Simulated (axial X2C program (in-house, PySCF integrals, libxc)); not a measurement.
FlS with a deliberately poor setting

Computed with an axial X2C code built on PySCF integrals.

The run was started with this input:
```json
{
 "zs": [
  114,
  16
 ],
 "q": 0,
 "bas": [
  "dyall-v2z",
  "dyall-v2z"
 ],
 "levels": [
  "PBE0",
  "HF",
  "TPSS",
  "BP86"
 ],
 "cc": false,
 "r0": 2.37,
 "npts": 10,
 "nst": 2,
 "ntry": 6,
 "opt": {
  "nrad": 30,
  "nth": 6
 }
}
```
```bash
python so2c_b.py task.json out
```

Keys: zs atomic numbers; q charge; bas basis sets; levels methods; cc coupled cluster on or off; r0 starting distance in Å; npts points on the curve; nst determinants followed; ntry starts of the search; nrad radial grid points; nth angular grid points. HF also brings MP2.

Question: One numerical setting was spoiled on purpose. Which, and what came out?

Answer: Integration grid too coarse. The grid acts on the functional rows and the state search only. States: spin-free M_S = 0, Λ = 0; 2c Ω = 0. The apparent results, which are not to be taken for properties of FlS:

```json
{"Hamiltonian": "spin-free", "level": "PBE0", "points converged": "10 of 10", "Re (Å)": "2.417", "ωe (cm⁻¹)": "407", "De (eV)": "4.23", "curve-fit residual (μEh)": "0.33"}
{"Hamiltonian": "spin-free", "level": "HF", "points converged": "10 of 10", "Re (Å)": "2.384", "ωe (cm⁻¹)": "437", "De (eV)": "1.46", "curve-fit residual (μEh)": "0.19"}
{"Hamiltonian": "spin-free", "level": "MP2", "points converged": "10 of 10", "Re (Å)": "2.412", "ωe (cm⁻¹)": "403", "De (eV)": "3.87", "curve-fit residual (μEh)": "1.8"}
{"Hamiltonian": "spin-free", "level": "TPSS", "points converged": "10 of 10", "Re (Å)": "2.460", "ωe (cm⁻¹)": "382", "De (eV)": "4.63", "curve-fit residual (μEh)": "0.47"}
{"Hamiltonian": "spin-free", "level": "BP86", "points converged": "10 of 10", "Re (Å)": "2.461", "ωe (cm⁻¹)": "381", "De (eV)": "4.71", "curve-fit residual (μEh)": "1.2"}
{"Hamiltonian": "2c", "level": "PBE0", "points converged": "10 of 10", "Re (Å)": "2.458", "ωe (cm⁻¹)": "325", "De (eV)": "1.10", "curve-fit residual (μEh)": "0.6"}
{"Hamiltonian": "2c", "level": "HF", "points converged": "10 of 10", "Re (Å)": "2.531", "ωe (cm⁻¹)": "224", "De (eV)": "-0.97", "curve-fit residual (μEh)": "0.32"}
{"Hamiltonian": "2c", "level": "MP2", "points converged": "10 of 10", "Re (Å)": "2.396", "ωe (cm⁻¹)": "368", "De (eV)": "0.57", "curve-fit residual (μEh)": "0.18"}
{"Hamiltonian": "2c", "level": "TPSS", "points converged": "10 of 10", "Re (Å)": "2.490", "ωe (cm⁻¹)": "329", "De (eV)": "1.45", "curve-fit residual (μEh)": "1.4"}
{"Hamiltonian": "2c", "level": "BP86", "points converged": "10 of 10", "Re (Å)": "2.497", "ωe (cm⁻¹)": "316", "De (eV)": "1.56", "curve-fit residual (μEh)": "0.89"}
```

Cost: 11 timed runs behind this (inputs of 2 atoms) took 1.1 to 39 s of wall time each (median 3.6 s), on one thread of Arm Neoverse N1. The hosts were shared, so the times are rough.
